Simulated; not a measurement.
Q: Name a neutral molecule of C, F and H with HOMO–LUMO gap (PBE/def2-TZVPP) between 4.85 and 5.15 eV and HOMO energy (PBE0/def2-TZVPP) between -7.35 and -7.05 eV (PBE0-D4/def2-TZVP geometry).

A: `FCc1ccccc1` (4.90 eV, -7.19 eV). Other molecules can fit too; these were computed, each in one conformer that needn't be the lowest.

Wall-clock time of a run on this molecule: PBE0-D4/def2-TZVP vibrational analysis, 10 min. It ran on 4 threads of Arm Neoverse V1. Shared host; development build.
